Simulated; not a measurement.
Charge is removed step by step from the 5p down level of the fermium ion Fm2+, starting from [Kr] 4d10 4f14 5s2 5p(up 3, down 3) 5d10 5f12 6s2 6p6. Calculated with a radial shooting solver on a logarithmic mesh with Libxc functionals: scalar-relativistic Kohn-Sham, PBE, spin-polarised, spherical densities, point nucleus; open shells are filled with parallel spins first (spin-orbit coupling, left out, can overturn this in heavy ions).

| removed (e) | E - E(0) (eV) | eigenvalue (eV) | E minus straight line (eV) |
|---|---|---|---|
| 0 | 0.000 | -296.20 | 0.000 |
| 0.1 | 29.649 | -297.99 | -0.839 |
| 0.2 | 59.478 | -299.80 | -1.498 |
| 0.3 | 89.489 | -301.64 | -1.974 |
| 0.4 | 119.69 | -303.50 | -2.266 |
| 0.5 | 150.07 | -305.39 | -2.370 |
| 0.6 | 180.64 | -307.30 | -2.284 |
| 0.7 | 211.41 | -309.23 | -2.006 |
| 0.8 | 242.37 | -311.18 | -1.534 |
| 0.9 | 273.52 | -313.15 | -0.866 |
| 1 | 304.88 | -315.14 | 0.000 |

Removing the whole electron costs 304.88 eV by Delta-SCF, against 296.20 eV from minus the eigenvalue at the starting occupation. Slater's transition state (half an electron removed) gives 305.39 eV. Integrating minus the eigenvalue over the occupation (Janak's theorem) gives 305.48 eV. In this scalar-relativistic scheme the density is built from large components alone, so the theorem holds only approximately. The mean slope of the eigenvalue, de/dn, is 18.9 eV per electron.

Run times: 11 timed runs behind this needed 0.5 to 0.51 s of wall time each (median 0.51 s), on one thread (processor not recorded).
